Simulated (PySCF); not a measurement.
## Structure elucidation problem

Molecular formula: C5H11N3Si. Simulated spectra:

¹H NMR (400 MHz, computed): δ 8.93 (br s, 1H), 8.02 (s, 1H), 0.37 (s, 9H).

¹³C{¹H} NMR (computed): δ 155.2 (C), 141.6 (CH), -0.9 (CH3, 3C).

[PySCF 2.14.0 with density-fitted response routines: structure optimised with GFN2-xTB; shielding tensors at PBE0/pcSseg-1 (GIAO); no solvent; fast rotation and ring inversion assumed for equivalent nuclei; one computed conformer; non-relativistic Hamiltonian]

δ = σ(ref) − σ, references computed at the same level: ¹H (31.72 ppm), ¹³C (186.93 ppm) vs TMS.

Question: Choose the structure that fits.
A. C[Si](C)(C)n1ccnn1
B. C[Si](C)(C)c1nnc[nH]1
C. Cc1cnn([SiH](C)C)n1
D. C[Si](C)(C)n1cnnc1
E. Cc1cnnn1[SiH](C)C
F. CCn1nnc([SiH3])c1C

Answer: B. 

Rings plus π bonds: 3 (1 ring in the answer). 3 carbon signals for 5 carbons: some carbons are equivalent by symmetry or fast rotation. Carbon types of the structure: 1 × C, 1 × CH, 3 × CH3, leaving 1 H on heteroatoms. δC 155.2: substituted aromatic carbon next to a ring nitrogen. δC 141.6: aromatic CH between two ring heteroatoms. δC -0.9: methyl carbon bonded to Si; an electropositive neighbour leaves it electron-rich and shielded. δH 8.93: hydrogen on a pyrrole-type ring nitrogen; labile proton, position sensitive to the medium. δH 0.37: hydrogen on a methyl carbon bonded to Si; an electropositive neighbour shields it, as in TMS itself.

The others: Cc1cnn([SiH](C)C)n1 would give 4 carbon signals, not 3; C[Si](C)(C)n1cnnc1 would give 2 carbon signals, not 3; CCn1nnc([SiH3])c1C would give 5 carbon signals, not 3; C[Si](C)(C)n1ccnn1 would give 3 signals for carbon-bound and other non-exchanging H, not 2; Cc1cnnn1[SiH](C)C would give 4 carbon signals, not 3.

The OH or NH signal is concentration- and solvent-dependent in practice; the value given is the gas-phase one. Shifts are as computed. Against solution values, carbons near 30 ppm lie about +3 ppm off and those near 130 ppm about +5 ppm. Of 1211 compounds with measured shifts, 218 miss one by over three times the rms of a fit or turn the order of signals round; such compounds aren't used in these exercises. No couplings were computed; multiplicities are counted from neighbouring protons, with m where these are inequivalent, close in shift, in a saturated or five-membered ring or joined by F or P, and br s for small geminal =CH2 splittings.

Timing: 6 timed runs behind this (PBE0/pcSseg-1 NMR shielding; inputs of 20 atoms) took 53 s to 2.5 min of wall time each (median 93 s), on one thread of Arm Neoverse N1 or Arm Neoverse V2 (where recorded). Some hosts were shared with other jobs, which can slow a run.
